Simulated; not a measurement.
# A geometry optimisation of C2H3Al2F with B3LYP-D3(BJ)/6-311G**

The starting geometry of this gas-phase singlet was optimised with GFN2-xTB.

```xyz
8

C    -0.4968    0.3092    0.9737
C    -1.6109    0.7468    1.2309
Al    1.0271   -0.8053    1.9187
Al    1.0486    0.1525   -0.4869
F     0.7650    0.8763   -1.9426
H     1.1474   -1.4465   -0.4556
H    -2.5742    1.1225    1.4522
H     2.2120    0.7596    0.4320
```

**Question.** Predict what becomes of its bonds when it is optimised with B3LYP-D3(BJ)/6-311G**.

**Answer.** A bond breaks, giving a structure with H6 bridging Al3 and Al4, H8 bridging Al3 and Al4, given below by its coordinates. Distances that change by over a tenth: Al3–H6 (2.46 → 1.93 Å), Al3–H8 (2.46 → 1.93 Å). Contacts that open: C1–Al3 (2.11 → 3.00 Å).

The energy falls by 0.33 eV over 15 steps:

| step | E − E(last) (eV) |
| --- | --- |
| 1 | 0.326 |
| 3 | 0.122 |
| 4 | 0.095 |
| 6 | 0.020 |
| 7 | 0.010 |
| 9 | 0.005 |
| 10 | 0.002 |
| 12 | 0.001 |
| 13 | 0.000 |
| 15 | 0.000 |

Final geometry (Å):

```xyz
8

C    -0.7441    0.6214    0.4998
C    -1.7157    0.8077    1.2028
Al    1.5071   -0.9546    1.7132
Al    0.8490    0.2652   -0.5269
F     1.0992    0.7775   -2.0994
H     1.0848   -1.3547   -0.1233
H    -2.5769    0.9816    1.8042
H     2.0149    0.5708    0.6519
```

No frequencies were run, so the end isn't proven a minimum. Run with an electronic-structure code, 75 s on 2 threads of AMD EPYC (Zen 3), with other jobs on the host.
